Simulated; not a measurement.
`C=C=[CH][ZnH]` → 3 C• + 4 H• + Zn (atom)  (atomization)

Calculated with an electronic-structure code (gas phase, PBE0-D4/def2-TZVP geometries, no zero-point term in ΔE). CCSD(T)/CBS is the MP2 limit (def2-TZVPP, def2-QZVPP) plus CCSD(T) − MP2 in def2-TZVPP, frozen cores. This one scheme is used for every species, atoms too. Functionals use def2-TZVPP. No spin–orbit coupling; open shells (•) take unrestricted orbitals. Spin–orbit coupling would lower the free atoms: a little for C. Scalar relativity is left out up to krypton.

`C=C=[CH][ZnH]`:

Cartesian coordinates in Å:
```
C -1.132 1.344 0.042
C -0.543 0.220 -0.264
C 0.087 -0.886 -0.527
Zn 1.705 -1.256 0.452
H -1.887 1.387 0.819
H -0.897 2.262 -0.486
H -0.324 -1.550 -1.284
H 2.991 -1.521 1.249
```

```tsv
species	CAM-B3LYP energy (Eh)
`C=C=[CH][ZnH]`	-1896.12900
C•	-37.83702
H•	-0.49881
Zn (atom)	-1779.50797
```

Q: Work out ΔE.

A: ΔE = 4 × (-0.49881) + 3 × (-37.83702) + (-1779.50797) − (-1896.12900) = 1.11473 Eh = +30.33 eV. CCSD(T)/CBS gives +30.17 eV.

Q: What do rigid-rotor, harmonic-oscillator terms from PBE0-D4/def2-TZVP frequencies (298.15 K, 1 bar) make of the CCSD(T)/CBS value? (Best estimate.)

A: the program gave: ΔZPE = -1.41 eV, ΔH = +29.10 eV, ΔS = 783 J/(mol·K), ΔG = +26.68 eV. Open shells count their whole term as degenerate.

Largest T1 diagnostic among the species: 0.017.

In def2-TZVPP, CCSD(T) changes the Hartree–Fock value by +7.43 eV (the triples alone add +0.56 eV) and MP2 by +8.13 eV; breaking electron pairs costs correlation energy, which Hartree–Fock lacks. Leaving LDA and LC-ωPBE aside and taking each functional with its dispersion term where it has one, the values, not all of them listed here, spread over 1.97 eV, from BHLYP-D4 to PBE-D4. LDA lies +3.88 eV from PBE without D4, its usual overbinding. From BLYP to BHLYP (50 % exact exchange), in def2-TZVPP and without D4, ΔE moves by −0.84 eV: exact exchange takes away binding that semilocal exchange gives to molecules.

For atomizations the MP2-based limit and the directly extrapolated one differ by several kJ/mol either way, and by 10 to 25 for some Ge, Se and Sn compounds, so smaller differences from it don't rank the levels.

Wall times of runs on species here (8 atoms): LC-wPBE/def2-TZVPP single point, 3 s; PBE-D4/def2-TZVPP single point, 3.2 s; BHLYP-D4/def2-TZVPP single point, 3.6 s; PBE0-D4/def2-TZVPP single point, 3.7 s; PBE0-D4/def2-TZVP relaxation, 49 s; PBE0-D4/def2-TZVP vibrational analysis, 2.4 min. They ran on 2 threads of AMD EPYC 7B13. The hosts were shared with other jobs. The program was a development build.
